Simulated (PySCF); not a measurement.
**Diatomics of At with the fifth-period p block**

HF with double-zeta basis sets in PySCF, for the lowest determinant that a PBE0 search found; no spin–orbit coupling. De refers to high-spin ground-configuration atoms. A positive dipole means M(−)At(+).

```
 M       basis  reference  state (unpaired electrons)  Re (Å)  ωe (cm⁻¹)  De (eV)  μ (D)
In    def2-SVP        RHF      singlet (closed shell)   2.912        147     2.37  -4.00
Sn    def2-SVP        UHF               doublet (π ↑)   2.860        164     1.57  -2.95
Sb    def2-SVP        UHF              triplet (π ↑↑)   2.839        170     0.75  -2.02
Te    def2-SVP        UHF               doublet (π ↑)   2.803        177     0.47  -0.57
 I  cc-pVDZ-PP        RHF      singlet (closed shell)   2.792        195     0.40   0.89
```

The shortest bond is that of AtI (2.792 Å), the longest that of InAt (2.912 Å).

The rows differ in basis set, which adds steps of its own.

The state changes along the series, so neighbouring rows are not always alike in their bonding.

These are scalar-relativistic numbers at best; spin–orbit coupling would shift them, the dissociation energy most. Where the molecule has an RHF reference, its open-shell atoms are computed with UHF. Hartree–Fock leaves out correlation, which carries a large part of most bond energies and some tenths to 1 eV of ionisation energies. States were picked by a PBE0 search and need not be the measured ground states.
